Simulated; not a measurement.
Valence configurations of Mt I (all share [Rn]). Method: Dirac Kohn-Sham, BLYP, spin-unpolarised, spherical densities, finite nucleus; open shells fill j = l - 1/2 first; Fermi nuclear charge, rms radius 6.02 fm (estimated from 0.836 A^(1/3) + 0.57 fm); computed with a radial shooting solver on a logarithmic mesh with Libxc functionals. Energies are relative to 5f14 6d7 7s2; eigenvalues in eV.

valence,E (eV),e(5f5/2),e(5f7/2),e(6d3/2),e(6d5/2),e(7p1/2)
5f14 6d7 7s2,0.000,-51.225,-46.313,-6.907,-4.737,-
5f14 6d7 7s1 7p1,5.586,-52.466,-47.553,-7.999,-5.776,-3.025
5f14 6d6.5 7s1.5 7p1,4.156,-53.152,-48.238,-8.422,-6.152,-3.134
5f14 6d9,6.837,-48.945,-44.034,-5.516,-3.520,-
5f14 6d8 7s1,3.287,-50.002,-45.091,-6.154,-4.073,-
5f13 6d6.5 7s1.5 7p2,53.193,-62.092,-57.038,-11.600,-8.938,-4.015
5f14 6d7 7s1.5 7p0.5,2.766,-51.862,-46.949,-7.470,-5.273,-2.727
5f14 6d6 7s2 7p1,2.812,-53.874,-48.959,-8.867,-6.549,-3.251
5f14 6d5 7s2 7p2,6.610,-56.590,-51.671,-10.809,-8.344,-4.040
5f14 6d7.5 7s1.5,1.608,-50.593,-45.681,-6.516,-4.392,-

A standard periodic table (an extrapolation for this element) lists [Rn] 5f14 6d7 7s2 as the ground configuration; this level of theory agrees among the configurations tried. The energies are those of spherical spin-averaged densities, not of single terms.

Run times: 10 timed runs behind this took 0.21 to 0.27 s of wall time each (median 0.24 s), on one thread of Intel Xeon Platinum 8488C. The hosts were shared, so the times are rough.
